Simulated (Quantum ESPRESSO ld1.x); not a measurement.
Values are calculated unless marked as measured or tabulated.
The astatine ion At4+, configuration [Hg] 6p1. Level of theory: Dirac Kohn-Sham, PW91, spin-unpolarised, spherical densities, point nucleus; open shells fill j = l - 1/2 first (ld1.x of Quantum ESPRESSO 7.5).

X-ray form factor f0, the Fourier transform of the density (f0(0) = 81):

sin(theta)/lambda (1/angstrom)  f0 (electrons)
0.05                                    80.283
0.1                                     78.256
0.15                                    75.244
0.2                                     71.647
0.25                                    67.820
0.3                                     64.018
0.4                                     56.998
0.5                                     50.991
0.6                                     45.933
0.8                                     37.978
1                                       31.872
1.25                                    25.827
1.5                                     21.275
2                                       15.942

Run time: the calculation behind this took 0.89 s of wall time on one thread (processor not recorded).
